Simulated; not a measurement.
`N[C](=O)[SnH3]` + `N=C=O` → `O=C=[N][SnH3]` + `NC=O`  (ligand exchange at the Sn–C bond)

Computed with an electronic-structure code on PBE0-D4/def2-TZVP structures; ΔE is electronic, products minus reactants. CBS: MP2 limit from def2 TZ/QZ plus the TZ coupled-cluster correction, frozen cores. This one scheme is used for every species. DFT in def2-TZVPP. B3LYP here is the variant with VWN-RPA as its local correlation; programs differ in this. def2 core potentials past Kr. For Sn outer-core shells are correlated without core-valence functions, which leaves a few kJ/mol of doubt a bond. One conformer a species, not always the lowest.

```json
{"level": "PBE-D4", "ΔE (kcal/mol)": "-12.9", "difference from CCSD(T)/CBS": "4.4"}
{"level": "r2SCAN-D4", "ΔE (kcal/mol)": "-15.3", "difference from CCSD(T)/CBS": "2.0"}
{"level": "PBE0-D4", "ΔE (kcal/mol)": "-15.7", "difference from CCSD(T)/CBS": "1.6"}
{"level": "B3LYP-D4", "ΔE (kcal/mol)": "-16.1", "difference from CCSD(T)/CBS": "1.2"}
{"level": "ωB97X-V", "ΔE (kcal/mol)": "-17.7", "difference from CCSD(T)/CBS": "-0.4"}
{"level": "ωB97M-V", "ΔE (kcal/mol)": "-16.7", "difference from CCSD(T)/CBS": "0.6"}
{"level": "B2PLYP", "ΔE (kcal/mol)": "-17.6", "difference from CCSD(T)/CBS": "-0.3"}
{"level": "PBE", "ΔE (kcal/mol)": "-13.3", "difference from CCSD(T)/CBS": "4.0"}
{"level": "r2SCAN", "ΔE (kcal/mol)": "-15.4", "difference from CCSD(T)/CBS": "1.9"}
{"level": "PBE0", "ΔE (kcal/mol)": "-16.0", "difference from CCSD(T)/CBS": "1.3"}
{"level": "B3LYP", "ΔE (kcal/mol)": "-16.7", "difference from CCSD(T)/CBS": "0.6"}
{"level": "HF/def2-TZVPP", "ΔE (kcal/mol)": "-24.8", "difference from CCSD(T)/CBS": "-7.5"}
{"level": "MP2/def2-TZVPP", "ΔE (kcal/mol)": "-18.4", "difference from CCSD(T)/CBS": "-1.1"}
{"level": "SCS-MP2/def2-TZVPP", "ΔE (kcal/mol)": "-19.5", "difference from CCSD(T)/CBS": "-2.2"}
{"level": "CCSD/def2-TZVPP", "ΔE (kcal/mol)": "-18.8", "difference from CCSD(T)/CBS": "-1.5"}
{"level": "CCSD(T)/def2-TZVPP", "ΔE (kcal/mol)": "-17.6", "difference from CCSD(T)/CBS": "-0.3"}
{"level": "HF/def2-QZVPP", "ΔE (kcal/mol)": "-25.0", "difference from CCSD(T)/CBS": "-7.7"}
{"level": "MP2/def2-QZVPP", "ΔE (kcal/mol)": "-18.3", "difference from CCSD(T)/CBS": "-1.0"}
{"level": "SCS-MP2/def2-QZVPP", "ΔE (kcal/mol)": "-19.5", "difference from CCSD(T)/CBS": "-2.2"}
{"level": "HF/CBS(def2)", "ΔE (kcal/mol)": "-25.1", "difference from CCSD(T)/CBS": "-7.8"}
{"level": "MP2/CBS(def2)", "ΔE (kcal/mol)": "-18.1", "difference from CCSD(T)/CBS": "-0.8"}
{"level": "CCSD/CBS(def2)", "ΔE (kcal/mol)": "-18.5", "difference from CCSD(T)/CBS": "-1.2"}
{"level": "CCSD(T)/CBS", "ΔE (kcal/mol)": "-17.3", "difference from CCSD(T)/CBS": "0"}
```

Largest T1 diagnostic among the species: 0.018.

From PBE to PBE0 (25 % exact exchange), in def2-TZVPP and without D4, ΔE moves by −2.7 kcal/mol. In def2-TZVPP, CCSD(T) changes the Hartree–Fock value by +7.2 kcal/mol (the triples alone add +1.2 kcal/mol) and MP2 changes it by +6.4 kcal/mol.

CCSD(T)/CBS has its own doubt, a few kJ/mol and more with outer-core shells, so smaller differences from it don't rank the levels.

Wall-clock times of runs on species here (4 to 9 atoms): PBE-D4/def2-TZVPP single point (4 runs), 0.35 to 2.2 s each on 2 to 4 threads; B3LYP-D4/def2-TZVPP single point (4 runs), 0.4 to 3.9 s each on 2 to 4 threads; wB97X-V/def2-TZVPP single point (4 runs), 0.75 to 6.5 s each on 2 to 4 threads; PBE0-D4/def2-TZVP relaxation (4 runs), 1.9 to 35 s each on 2 to 4 threads; PBE0-D4/def2-TZVP vibrational analysis (3 runs), 7 to 49 s each on 2 to 4 threads; CCSD(T)/def2-QZVPP single point, 28 s on 2 threads. They ran on various AMD EPYC and Arm Neoverse processors (where recorded). Some hosts were shared, and the program was a development build.
